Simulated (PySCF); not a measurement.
**³³S chemical shifts**

Method: GIAO PBE0/pcSseg-1 shieldings, geometry: GFN2-xTB, in PySCF 2.14.0 with density-fitted response routines (one averaged value for each set of equivalent atoms, one computed conformer, gas phase, non-relativistic).

Shieldings were converted by a linear fit to measured shifts: ³³S: δ = 158.28 − 0.937σ (rms 33.3 ppm, 20 shifts vs sulfate, solution or neat liquid). A few per cent of atoms miss by over 2 rms, more outside the fitted compound classes.

Question: Give the ³³S shifts of `CC(=S)[SiH2]O[SiH3]`, `CS[SiH2]SCS(C)(=O)=O`, `COC1=C(C)[P@@]1(=S)CO`.

Answer: 
```json
{"compound": "CC(=S)[SiH2]O[SiH3]", "environment": "thione sulfur", "δ (ppm)": "940"}
{"compound": "[CH3:1][S:2][SiH2:3][S:4][CH2:5][S:6]([CH3:7])(=[O:8])=[O:9]", "environment": "S6: sulfone sulfur", "δ (ppm)": "-11"}
{"compound": "[CH3:1][S:2][SiH2:3][S:4][CH2:5][S:6]([CH3:7])(=[O:8])=[O:9]", "environment": "S4: sulfur bonded to C, Si", "δ (ppm)": "-436"}
{"compound": "[CH3:1][S:2][SiH2:3][S:4][CH2:5][S:6]([CH3:7])(=[O:8])=[O:9]", "environment": "S2: sulfur bonded to C, Si", "δ (ppm)": "-487"}
{"compound": "COC1=C(C)[P@@]1(=S)CO", "environment": "sulfur bonded to P", "δ (ppm)": "-557"}
```

Question: Order these by ³³S shift, lowest first.
A. CSc1cnn([SiH](C)C)n1
B. C=N[C@@H]1CCS(=O)(=O)C1
C. CC(=O)[P@@H](C)=S
D. CC(=S)[SiH2]O[SiH3]
E. CSCP1(=O)CCOCC1

Answer: C (-555 ppm, sulfur bonded to P), E (-398 ppm, sulfide sulfur), A (-346 ppm, sulfide sulfur), B (6 ppm, sulfone sulfur), D (940 ppm, thione sulfur).

Time and hardware: 8 timed runs behind this (PBE0/pcSseg-1 NMR shielding; inputs of 13 to 23 atoms) took 22 s to 2.6 min of wall time each (median 45 s), on one thread of various AMD EPYC, Arm Neoverse and Intel Xeon processors (where recorded). Some hosts were shared, so the times are rough.
